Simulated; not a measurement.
Relaxation of [BH2(OH)2]− (start shape: square pyramidal cap; pre-relaxed with B3LYP (VWN5)-D3(BJ)/def2-TZVPD). Method: frozen-core MP2/def2-TZVPD, restricted as run.

Input:
```yaml
crystal:
  periodic: [false, false, false]
  atoms:
    - { symbol: B, position_ang: [0.289802, 0.317015, 0.086514] }
    - { symbol: H, position_ang: [1.157064, 0.71544, -0.712243] }
    - { symbol: H, position_ang: [0.354012, 0.938043, 1.163125] }
    - { symbol: O, position_ang: [-1.099578, 0.55322, -0.436034] }
    - { symbol: H, position_ang: [-1.163445, 0.102746, -1.284368] }
    - { symbol: O, position_ang: [0.553625, -1.150858, 0.273359] }
    - { symbol: H, position_ang: [-0.091479, -1.475706, 0.909747] }
basis:
  gaussian: { orbitals: def2-TZVPD }
correlation:
  method: mp2
scf:
  omitted_lower_state_checks: [cluster_reference, increment]
total_charge: -1
magnetization:
  spin_polarized: false
relax:
  f_tol: 0.004
  max_steps: 150
  escape_saddle: false
```

Output:

```
[...]
these checks for a lower state are left out or cut short: cluster_reference, increment
integrals: 0.15 GiB planned
1160 factors; integrals over basis functions are off by at most 2.6e-4 eV
mean field: 0.36 GiB planned
mean field evaluation 1: about -4811.4828 eV, gradient 2.4e1 eV
mean field evaluation 2: about -4811.4830 eV, gradient 2.4e1 eV
mean field evaluation 4: about -4812.9742 eV, gradient 3.5e0 eV
mean field evaluation 8: about -4813.0035 eV, gradient 1.0e-4 eV
mean field -4813.00353898 eV, -176.8746176864 hartree, gradient 1.5e-6 eV, S^2 0.000000; 0 other end points of the search recorded, 0 dependent functions left out
3 core orbitals not correlated
reference -4813.00353898 eV, -176.8746176864 hartree; 10, 10 occupied and 140, 140 virtual orbitals, 1160 factors
densities: 0.51 GiB planned
second order -17.09772251 eV of doubles, -0.00000000 eV of singles
the calculation of the forces begins
relax step   1: F+E_penalty+E_count = -4830.10126148 eV  Δ(F+E_penalty+E_count) = +0.000e0 eV  max|allowed force component| = 1.307e-1 eV/Å  Δτ_max = 0.0000 Å  (39 SCF iters, accepted)
these checks for a lower state are left out or cut short: starts, cluster_reference, orbital_swaps, neighbouring_geometries, increment
integrals: 0.15 GiB planned
1160 factors; integrals over basis functions are off by at most 2.6e-4 eV
mean field: 0.36 GiB planned
mean field evaluation 16: about -4812.9966 eV, gradient 6.2e-3 eV
mean field -4812.99663347 eV, -176.8743639139 hartree, gradient 2.7e-6 eV, S^2 0.000000; 0 other end points of the search recorded, 0 dependent functions left out
3 core orbitals not correlated
reference -4812.99663347 eV, -176.8743639139 hartree; 10, 10 occupied and 140, 140 virtual orbitals, 1160 factors
densities: 0.51 GiB planned
second order -17.10617905 eV of doubles, -0.00000000 eV of singles
the calculation of the forces begins
relax step   2: F+E_penalty+E_count = -4830.10281252 eV  Δ(F+E_penalty+E_count) = -1.551e-3 eV  max|allowed force component| = 8.452e-2 eV/Å  Δτ_max = 0.0075 Å  (30 SCF iters, accepted)
these checks for a lower state are left out or cut short: starts, cluster_reference, orbital_swaps, neighbouring_geometries, increment
integrals: 0.15 GiB planned
1160 factors; integrals over basis functions are off by at most 2.6e-4 eV
mean field: 0.36 GiB planned
mean field -4812.98858595 eV, -176.8740681727 hartree, gradient 2.9e-6 eV, S^2 0.000000; 0 other end points of the search recorded, 0 dependent functions left out
3 core orbitals not correlated
reference -4812.98858595 eV, -176.8740681727 hartree; 10, 10 occupied and 140, 140 virtual orbitals, 1160 factors
densities: 0.51 GiB planned
second order -17.11490318 eV of doubles, -0.00000000 eV of singles
the calculation of the forces begins
relax step   3: F+E_penalty+E_count = -4830.10348912 eV  Δ(F+E_penalty+E_count) = -6.766e-4 eV  max|allowed force component| = 1.747e-2 eV/Å  Δτ_max = 0.0077 Å  (30 SCF iters, accepted)
these checks for a lower state are left out or cut short: starts, cluster_reference, orbital_swaps, neighbouring_geometries, increment
integrals: 0.15 GiB planned
1160 factors; integrals over basis functions are off by at most 2.6e-4 eV
mean field: 0.36 GiB planned
mean field evaluation 32: about -4812.9898 eV, gradient 1.4e-6 eV
mean field -4812.98976832 eV, -176.8741116241 hartree, gradient 1.4e-6 eV, S^2 0.000000; 0 other end points of the search recorded, 0 dependent functions left out
3 core orbitals not correlated
reference -4812.98976832 eV, -176.8741116241 hartree; 10, 10 occupied and 140, 140 virtual orbitals, 1160 factors
densities: 0.51 GiB planned
second order -17.11375286 eV of doubles, -0.00000000 eV of singles
the calculation of the forces begins
relax step   4: F+E_penalty+E_count = -4830.10352118 eV  Δ(F+E_penalty+E_count) = -3.206e-5 eV  max|allowed force component| = 5.227e-3 eV/Å  Δτ_max = 0.0041 Å  (29 SCF iters, accepted)
these checks for a lower state are left out or cut short: starts, cluster_reference, orbital_swaps, neighbouring_geometries, increment
integrals: 0.15 GiB planned
1160 factors; integrals over basis functions are off by at most 2.6e-4 eV
mean field: 0.36 GiB planned
mean field -4812.98994616 eV, -176.8741181596 hartree, gradient 2.9e-6 eV, S^2 0.000000; 0 other end points of the search recorded, 0 dependent functions left out
3 core orbitals not correlated
reference -4812.98994616 eV, -176.8741181596 hartree; 10, 10 occupied and 140, 140 virtual orbitals, 1160 factors
densities: 0.51 GiB planned
second order -17.11358396 eV of doubles, -0.00000000 eV of singles
the calculation of the forces begins
relax step   5: F+E_penalty+E_count = -4830.10353012 eV  Δ(F+E_penalty+E_count) = -8.941e-6 eV  max|allowed force component| = 3.491e-3 eV/Å  Δτ_max = 0.0021 Å  (28 SCF iters, accepted)
these checks for a lower state are left out or cut short: cluster_reference, increment
integrals: 0.15 GiB planned
1160 factors; integrals over basis functions are off by at most 2.6e-4 eV
mean field: 0.36 GiB planned
mean field -4812.98994616 eV, -176.8741181596 hartree, gradient 2.9e-6 eV, S^2 0.000000; 1 other end points of the search recorded, 0 dependent functions left out
3 core orbitals not correlated
reference -4812.98994616 eV, -176.8741181596 hartree; 10, 10 occupied and 140, 140 virtual orbitals, 1160 factors
densities: 0.51 GiB planned
second order -17.11358396 eV of doubles, -0.00000000 eV of singles
the calculation of the forces begins
Total energy: -4830.10353012 eV, -177.5030307701 hartree
Atom 0 at     0.290101     0.317399     0.086579 Å, force     0.002795     0.003155     0.001098 eV/Å
Atom 1 at     1.150263     0.713297    -0.714869 Å, force    -0.000169     0.000376    -0.000183 eV/Å
Atom 2 at     0.352072     0.930518     1.163227 Å, force     0.000486    -0.000083     0.000305 eV/Å
Atom 3 at    -1.106086     0.552882    -0.431527 Å, force    -0.000959     0.000713     0.002362 eV/Å
Atom 4 at    -1.149868     0.104238    -1.284452 Å, force    -0.000745    -0.002226    -0.003491 eV/Å
Atom 5 at     0.555084    -1.155832     0.267146 Å, force     0.001527    -0.000199    -0.002472 eV/Å
Atom 6 at    -0.091565    -1.462601     0.913997 Å, force    -0.002935    -0.001736     0.002381 eV/Å
Dipole moment:    -0.350386    -0.383374    -0.104581 e Å
Checks for a lower state left out: cluster_reference, increment
```

Vibrations at the relaxed geometry, end of the output:

```
densities: 0.51 GiB planned
second order -17.11136008 eV of doubles, -0.00000000 eV of singles
the calculation of the forces begins
Total energy: -4830.10353014 eV, -177.5030307707 hartree
Atom 0 at     0.290101     0.317399     0.086579 Å, force     0.002793     0.003155     0.001099 eV/Å
Atom 1 at     1.150263     0.713297    -0.714869 Å, force    -0.000169     0.000376    -0.000184 eV/Å
Atom 2 at     0.352072     0.930518     1.163227 Å, force     0.000486    -0.000083     0.000304 eV/Å
Atom 3 at    -1.106086     0.552882    -0.431528 Å, force    -0.000959     0.000713     0.002361 eV/Å
Atom 4 at    -1.149868     0.104238    -1.284452 Å, force    -0.000745    -0.002226    -0.003491 eV/Å
Atom 5 at     0.555084    -1.155832     0.267146 Å, force     0.001527    -0.000200    -0.002471 eV/Å
Atom 6 at    -0.091565    -1.462601     0.913997 Å, force    -0.002934    -0.001735     0.002381 eV/Å
Dipole moment:    -0.350386    -0.383374    -0.104581 e Å
Vibrations: 285.11 295.26 482.10 798.70 848.48 867.49 946.20 1101.26 1140.58 1192.41 1226.32 2271.25 2284.74 3825.90 3825.96 cm⁻¹, zero-point energy 1.326122 eV
Checks for a lower state left out: cluster_reference, increment
```

Outcome: the intended bonds are there, in a shape that is tetrahedral; minimum. Bonds are judged by distance (1.2 times the sum of covalent radii, 1.32 for bridging hydrogen, 1.5 where pieces are held stiffly; atoms across a flat four-ring of two O, N, S or halogen bridges, and doubly bridged s-block atoms, are not joined).
